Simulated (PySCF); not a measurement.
H2ClSi, charge +1, singlet, at a GFN2-xTB geometry (a state made from the parent by changing its charge). Base run: CCSD/6-31G (PySCF).

The PySCF input:
```python
from pyscf import gto, scf, cc

mol = gto.Mole()
mol.atom = '''
    Si   -0.942696    0.010125   -0.027079
    Cl    0.980993   -0.010537    0.028179
    H    -1.725989    1.238659   -0.066547
    H    -1.753149   -1.201289   -0.033390
'''
mol.basis = '6-31g'
mol.charge = 1
mol.spin = 0
mol.verbose = 4
mol.build()

mf = scf.RHF(mol)
mf.kernel()

mycc = cc.CCSD(mf)
mycc.kernel()
print('E(CCSD) = %.10f' % mycc.e_tot)
```

Variants of this job, named by their change:

```csv
change,ΔE vs base (kcal/mol),MP2 correlation (Eh),CC correlation without the perturbative part (Eh),basis functions
base,0.000,-0.09492,-0.11329,30
cc.conv_tol = 1e-5,0.000,-0.09492,-0.11329,30
cc.diis_space = 10,0.000,-0.09492,-0.11329,30
cc.level_shift = 0.2,0.000,-0.09492,-0.11329,30
cc.direct = True,0.000,-0.09492,-0.11329,30
frozen = 11,[?],[?],[?],30
frozen = 9,[?],[?],[?],30
cc.diis_space = 3,0.000,-0.09492,-0.11329,30
density fitting = JK and correlation,0.009,-0.09485,-0.11329,30
method = mp2,[?],-0.09492,-,30
```

Question: Some entries are withheld; supply them.

Answer: 
- frozen = 11, ΔE vs base (kcal/mol): 14.14
- frozen = 11, MP2 correlation (Eh): -0.07366
- frozen = 11, CC correlation without the perturbative part (Eh): -0.09076
- frozen = 9, ΔE vs base (kcal/mol): 3.48
- frozen = 9, MP2 correlation (Eh): -0.08875
- frozen = 9, CC correlation without the perturbative part (Eh): -0.10774
- method = mp2, ΔE vs base (kcal/mol): 11.53
